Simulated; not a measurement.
Reaction (substitution at a C–C bond): `CC(=O)CC(C)=O` + `O[Si]1(Cl)CO1` → `CO[Si]1(Cl)CO1` + `CC(=O)CC=O`

Gas-phase electronic energies from the program, PBE0-D4/def2-TZVP geometries. CBS: MP2 limit from def2 TZ/QZ plus the TZ coupled-cluster correction, frozen cores. Functionals use def2-TZVPP. B3LYP here is the variant with VWN-RPA as its local correlation; programs differ in this. One conformer a species, not always the lowest.

| level | ΔE (kJ/mol) | difference from CCSD(T)/CBS |
| --- | --- | --- |
| PBE-D4 | 90.1 | -1.5 |
| r2SCAN-D4 | 94.0 | 2.4 |
| PBE0-D4 | 91.6 | 0.0 |
| B3LYP-D4 | 84.0 | -7.6 |
| ωB97X-V | 87.5 | -4.1 |
| ωB97M-V | 90.6 | -1.0 |
| B2PLYP | 86.1 | -5.5 |
| PBE | 88.3 | -3.3 |
| r2SCAN | 93.5 | 1.9 |
| PBE0 | 90.2 | -1.4 |
| B3LYP | 81.4 | -10.2 |
| HF/def2-TZVPP | 76.7 | -14.9 |
| MP2/def2-TZVPP | 96.1 | 4.5 |
| SCS-MP2/def2-TZVPP | 88.1 | -3.5 |
| CCSD/def2-TZVPP | 88.1 | -3.5 |
| CCSD(T)/def2-TZVPP | 89.9 | -1.7 |
| HF/def2-QZVPP | 76.1 | -15.5 |
| MP2/def2-QZVPP | 96.8 | 5.2 |
| SCS-MP2/def2-QZVPP | 89.0 | -2.6 |
| HF/CBS(def2) | 76.0 | -15.6 |
| MP2/CBS(def2) | 97.8 | 6.2 |
| CCSD/CBS(def2) | 89.8 | -1.8 |
| CCSD(T)/CBS | 91.6 | 0 |

Largest T1 diagnostic among the species: 0.015.

In def2-TZVPP, CCSD(T) changes the Hartree–Fock value by +13.2 kJ/mol (the triples alone add +1.8 kJ/mol) and MP2 changes it by +19.4 kJ/mol.

CCSD(T)/CBS has its own doubt, a few kJ/mol and more with outer-core shells, so smaller differences from it don't rank the levels.

Wall-clock times of runs on species here (8 to 15 atoms): PBE-D4/def2-TZVPP single point (4 runs), 1.7 to 3.6 s each; B3LYP-D4/def2-TZVPP single point (4 runs), 2.6 to 7.5 s each; MP2/def2-QZVPP single point (4 runs), 18 to 47 s each; CCSD(T)/def2-TZVPP single point (4 runs), 67 s to 9.1 min each. They ran on 2 to 8 threads of various Arm Neoverse and Intel Xeon processors. The hosts were shared, so the times are rough. The program was a development build.
